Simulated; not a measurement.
Stepwise reaction of `C[O][SnH]([SH])[O]C` with hydrogen chloride, as a gas-phase model of exchange steps in deposition or etching. ΔE in kJ/mol.

Program: an electronic-structure code. Geometries: PBE0-D4/def2-TZVP. ΔE: electronic, gas phase. CBS: MP2 limit from def2 TZ/QZ plus the TZ coupled-cluster correction, frozen cores. This one scheme is used for every species. Functionals use def2-TZVPP. B3LYP here is the variant with VWN-RPA as its local correlation; programs differ in this. def2 core potentials past Kr. For Sn outer-core shells are correlated without core-valence functions, which leaves a few kJ/mol of doubt a bond. One conformer a species, not always the lowest.

```csv
step,reaction,PBE-D4,B3LYP-D4,ωB97M-V,CCSD(T)/CBS
1,`C[O][SnH]([SH])[O]C` + HCl → `C[O][SnH]([SH])[Cl]` + CH₃OH,-72.1,-72.0,-72.9,-68.0
```

Problem. Give the row of step 2, `C[O][SnH]([SH])[Cl]` + HCl → `[SH][SnH]([Cl])[Cl]` + CH₃OH. (Best estimate.)

Solution. The calculation gave: 
```
step                                                     reaction  PBE-D4  B3LYP-D4  ωB97M-V  CCSD(T)/CBS
   2  `C[O][SnH]([SH])[Cl]` + HCl → `[SH][SnH]([Cl])[Cl]` + CH₃OH   -59.1     -60.2    -61.2        -56.5
```

Problem. By hand: ΔE of the 2 steps together at CCSD(T)/CBS.

Solution. (-68.0) + (-56.5) = -124.5 kJ/mol, or -62.2 kJ/mol a step.

In ΔE each step is higher than the one before. All are downhill at CCSD(T)/CBS. PBE-D4 differs from CCSD(T)/CBS by -4.1 to -2.6 kJ/mol a step. Isolated molecules leave out the surface, adducts and barriers. Largest T1 diagnostic: 0.014.

Wall-clock times of runs on species here (2 to 14 atoms): PBE-D4/def2-TZVPP single point (5 runs), 0.25 to 7.5 s each on 2 to 4 threads, plus one NVIDIA H100 GPU for one of the runs; PBE0-D4/def2-TZVP vibrational analysis (4 runs), 1.5 s to 2.4 min each on 2 to 4 threads, plus one NVIDIA H100 GPU for one of the runs. The processor was AMD EPYC 7R13 (where recorded). Some hosts and some GPUs were shared, so the times are rough. The program was a development build.
